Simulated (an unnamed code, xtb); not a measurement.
Bond length: GFN2-xTB against B3LYP (VWN5) for 12 species with Si–H bonds (Å; each level at its own relaxed geometries; xtb for GFN2-xTB; the unnamed code for the rest; where no basis is named, def2-TZVP; DFT functionals carry a dispersion term only where D3 is named).

```
species                                                quantity  GFN2-xTB    PBE  B3LYP (VWN5)  GFN2-xTB − B3LYP (VWN5)
-----------------------------------------------  --------------  --------  -----  ------------  -----------------------
C2H5FSi (SMILES C=C(F)[SiH3]), singlet           mean Si–H bond     1.462  1.493         1.480                   -0.018
C2H6Cl2Si (SMILES [SiH3][C@@H](Cl)CCl), singlet  mean Si–H bond     1.460  1.493         1.479                   -0.020
C2H6OSi2 (SMILES C1=C[SiH2][SiH2]O1), singlet    mean Si–H bond     1.465  1.496         1.483                   -0.017
C3H10Si (SMILES CC[SiH2]C), singlet              mean Si–H bond     1.470  1.501         1.488                   -0.019
CH4F2Si (SMILES C[SiH](F)F), singlet             mean Si–H bond     1.443  1.487         1.473                   -0.029
CH8OSi2 (SMILES OC[SiH2][SiH3]), singlet         mean Si–H bond     1.469  1.498         1.485                   -0.017
CH6Cl2Si2 (SMILES C[Si]([SiH3])(Cl)Cl), singlet  mean Si–H bond     1.465  1.496         1.483                   -0.018
C2H9FSi2 (SMILES CC[Si@@H](F)[SiH3]), singlet    mean Si–H bond     1.466  1.498         1.485                   -0.019
C2H5FSi2 (SMILES FC1=C([SiH3])[SiH2]1), singlet  mean Si–H bond     1.461  1.494         1.480                   -0.020
CH6F2Si2 (SMILES FC(F)[SiH2][SiH3]), singlet     mean Si–H bond     1.466  1.496         1.483                   -0.016
H6O2Si2, O[SiH2]O[SiH3] (C1), singlet            mean Si–H bond     1.459  1.493         1.479                   -0.020
CH8Si3, [SiH2]=C([SiH3])[SiH3] (C2v), singlet    mean Si–H bond     1.469  1.497         1.483                   -0.014
```

Over these rows GFN2-xTB lies above B3LYP (VWN5) in 0 and below it in 12. Mean signed difference -0.019 Å (median -0.018), mean absolute 0.019 Å. Range: -0.029 (CH4F2Si (SMILES C[SiH](F)F), singlet) to -0.014 (CH8Si3, [SiH2]=C([SiH3])[SiH3] (C2v), singlet); nearest: CH8Si3, [SiH2]=C([SiH3])[SiH3] (C2v), singlet.

B3LYP (VWN5) is itself an approximate functional, so these are differences between two approximations. How the rows were picked: each rests on the lowest structure that B3LYP (VWN5) found for a species, here main-group singlets alone whose bonds of this kind lie within 0.06 Å of each other, and only if it has the bonds drawn (isomer and cluster sets apart). 68 such values of this class stand on points that pass the checks (modes over 15 cm⁻¹, clear bonding, no singlet with degenerate open orbitals and, where defined, T1 under 0.022 for singlets or 0.03 for open shells and <S²> within 0.1 of the pure value); species with a large T1 in CCSD(T) are not taken. For 39 of them GFN2-xTB reaches like points (same bonds, angles within 12°, torsions within 30°, angle sums at three-coordinate atoms within 8°) that pass too; the other 29 are left out, so the spread may be understated. These 12, one a species, are a random draw from those not tabulated elsewhere. Differences are taken before rounding.
